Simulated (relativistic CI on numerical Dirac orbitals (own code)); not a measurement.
# Calculated levels, Fr20+

Method of calculation: Dirac-Coulomb-Breit CI, KLI orbitals optimised for each configuration, model QED, unscaled Slater integrals (own radial code, finite nucleus).

Configuration list (outside the closed core [Kr] 4d10): 4f14.5s2.5p5, 4f14.5s.5p6, 4f14.5s2.5p4.5d, 4f14.5s.5p5.5d, 4f14.5s2.5p4.5f, 4f13.5s2.5p6, 4f14.5s.5p5.5f, 4f14.5s2.5p4.5g, 4f14.5s2.5p4.6s, 4f14.5p6.5d, 4f14.5s.5p4.5d2, 4f14.5s.5p5.5g, 4f14.5s2.5p3.5d.5f, 4f14.5s2.5p4.6p, 4f13.5s2.5p5.5d, 4f14.5p6.6s, 4f14.5p6.5f, 4f14.5s.5p5.6s, 4f14.5s2.5p4.6d, 4f14.5s.5p4.5d.6s, 4f14.5s2.5p3.5f.6s, 4f14.5s.5p5.6p, 4f14.5s2.5p3.5d2, 4f14.5s2.5p2.5d3, 4f14.5s.5p3.5d3, 4f14.5s2.5p2.5d2.5f, 4f14.5s.5p3.5d2.5f, 4f14.5p5.5d2, 4f14.5p4.5d3, 4f14.5p4.5d2.5f, 4f13.5p6.5d2, 4f14.5s2.5p3.5d.6s, 4f14.5s2.5p2.5d2.6s, 4f14.5s.5p3.5d2.6s, 4f14.5s2.5p2.5d.5f.6s, 4f14.5s.5p3.5d.5f.6s, 4f14.5s2.5p3.6s2, 4f14.5s2.5p2.5d.6s2, 4f14.5s.5p3.5d.6s2, 4f14.5s2.5p2.5f.6s2, 4f14.5s.5p3.5f.6s2. Double excitations out of closed p, d and f shells are left out; levels of such configurations are missing from the list, as are those of other unlisted configurations, and high levels can miss mixing partners. These lack a partner that the ground configuration has and come out too high: 4f14.5s2.5p4.5g, 4f14.5s.5p5.5g, 4f14.5s2.5p4.6p, 4f13.5s2.5p5.5d, 4f14.5s2.5p4.6d.

The lowest level is 4f14.5s2.5p5 2P°_3/2, with 99 % of that term; Hund's rules for 4f14.5s2.5p5 give 2P° with J = 3/2, in agreement.

```
No.     Configuration  Term     J  E (cm⁻¹)    %       Next component (%)
  1      4f14.5s2.5p5   2P°   3/2         0   99   1 4f14.5s2.5p3.5d2 2P°
  2      4f14.5s2.5p5   2P°   1/2    348565   98   1 4f14.5s2.5p3.5d2 2P°
  3        5p4(3P).5d    4D   3/2    662645   38                    32 2D
  4        5p4(3P).5d    4P   1/2    670200   44                    27 2P
  5        5p4(3P).5d    4D   5/2    670965   46                    18 2D
  6        5p4(3P).5d    4F   7/2    683839   33                    29 2F
  7        5p4(1S).5d    2D   3/2    719298   60                    18 4F
  8        5p4(3P).5d    2P   1/2    723921   45                    22 2S
  9        5p4(3P).5d    2F   7/2    726710   49                    40 4D
 10        5p4(3P).5d    4F   9/2    731619   69                    30 2G
 11        5p4(1S).5d    2D   5/2    787815   51                    23 4P
 12        5p4(1D).5d    2D   3/2    807115   35                    30 2P
 13        5p4(3P).5d    2D   5/2    821159   41                    23 2F
 14       4f14.5s.5p6    2S   1/2    849791   61    25 4f14.5s2.5p4.5d 4P
 15        5p4(3P).5d    4D   1/2    988783   78                    17 2P
 16        5p4(3P).5d    4D   3/2   1009057   35                    26 4F
 17        5p4(3P).5d    4F   5/2   1028978   45                    36 2F
 18        5p4(1D).5d    2G   7/2   1034111   59                    24 2F
 19        5p4(3P).5d    4D   7/2   1063563   41                    39 4F
 20        5p4(1D).5d    2P   3/2   1079767   50                    27 4P
 21        5p4(3P).5d    2F   5/2   1089001   48                    22 4P
 22        5p4(1D).5d    2G   9/2   1090778   69                    30 4F
 23        5p4(1D).5d    2D   5/2   1101020   58                    27 4P
 24        5p4(3P).5d    2P   3/2   1105770   56                    18 2D
 25        5p4(1D).5d    2S   1/2   1106082   44                    23 2P
 26        5p4(3P).5d    2D   5/2   1110603   54                    36 2F
 27        5p4(1D).5d    2F   7/2   1121232   77                    11 4F
 28        5p4(3P).5d    2D   3/2   1184646   70                    13 4F
 29        5p4(3P).5d    2P   1/2   1213413   73                    22 2S
 30      4f13.5s2.5p6   2F°   7/2   1266587  100                         
 31      4f13.5s2.5p6   2F°   5/2   1327445  100                         
 32  5p3(2P°).5d2(3F)   4F°   3/2   1355926   28                   22 2D°
 33  5p3(2P°).5d2(3F)   4D°   1/2   1362251   42                   24 6F°
 34  5p3(2P°).5d2(3F)   4F°   5/2   1364784   25                   18 4G°
 35  4f14.5s2.5p3.5d2   2F°   7/2   1374395   17                   17 2G°
 36  5p3(2P°).5d2(3P)   4P°   3/2   1399929   21                   17 6P°
 37    4f14.5s.5p5.5d   4P°   1/2   1408795   45  33 4f14.5s2.5p3.5d2 4P°
 38  5p3(2P°).5d2(3F)   4D°   3/2   1414839   20    20 4f14.5s.5p5.5d 4P°
 39  4f14.5s2.5p3.5d2   2F°   7/2   1419060   27                   15 4G°
 40  5p3(2P°).5d2(3F)   4G°   9/2   1419682   29                   24 6F°
 41  5p3(2P°).5d2(3F)   2F°   5/2   1423533   14                   14 4D°
 42  5p3(2P°).5d2(3P)   4D°   7/2   1438596   25                   19 2F°
 43  5p3(4S°).5d2(3P)   6P°   5/2   1439955   26                   22 4D°
 44  5p3(2P°).5d2(3F)   4G°  11/2   1445478   41                   24 2H°
 45        5p4(1S).5d    2D   3/2   1446859   58                    19 4F
```

Energies count from the lowest computed level; ° marks odd parity. Percentages are summed over parent terms; the parents shown are those of the largest component, closed shells are left out there.

The mean weight of the leading LS term, summed over parents, in these 45 levels is 50 %, and that of the leading jj configuration (from the same eigenvectors) 87 %, so jj coupling describes them better and the LS labels are nominal.

At this charge energies of transitions that change n are usually good to better than 1 %, and those within a shell (Δn = 0) to a few per cent.

LS names give the leading component of a level, which can be under half, so a name can repeat, a term be missing and a line seem to break the LS rules.

Cost: the calculation behind this took 25 s of wall time on one thread of Intel Xeon Platinum 8488C (Sapphire Rapids). The host was shared, so the time is rough.
